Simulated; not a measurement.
The numbers below are computed, except where a source is named.
Polarisability of neutral radon, [Rn], at imaginary frequency. Code: a radial shooting solver on a logarithmic mesh with Libxc functionals. Model: non-relativistic Kohn-Sham, LB94 model potential, spin-unpolarised, spherical densities, point nucleus; relativity is left out, which matters for an element this heavy. Response by self-consistent Sternheimer equations with the Hartree and adiabatic LDA kernel.

w (hartree)  alpha1(iw) (bohr^3)  alpha2(iw) (bohr^5)
0.00266                    33.99                304.2
0.0143                     33.95                303.9
0.0360                     33.75                302.5
0.0697                     33.12                298.1
0.118                      31.63                287.4
0.186                      28.80                266.4
0.280                      24.39                231.8
0.413                      18.84                184.7
0.605                      13.16                132.0
0.892                      8.350                83.45
1.35                       4.883                46.17
2.12                       2.646                22.07
3.59                       1.267                8.826
6.94                      0.4663                2.682
17.5                      0.1082               0.4659

Static values: alpha1 = 33.99 bohr^3 (5.037 angstrom^3; uncoupled 58.23), alpha2 = 304.2 bohr^5, alpha3 = 5274 bohr^7. C6 = 418.5, C8 = 19560, triple-dipole C9 = 10160 atomic units. One-pole (London) frequency 4 C6 / (3 alpha1^2) = 0.483 hartree, against 0.450 for minus the highest occupied eigenvalue. Recommended static value: 35 bohr^3 (Schwerdtfeger and Nagle, 2023 table).

Timing: the calculation behind this took 1.2 s of wall time on one thread (processor not recorded).
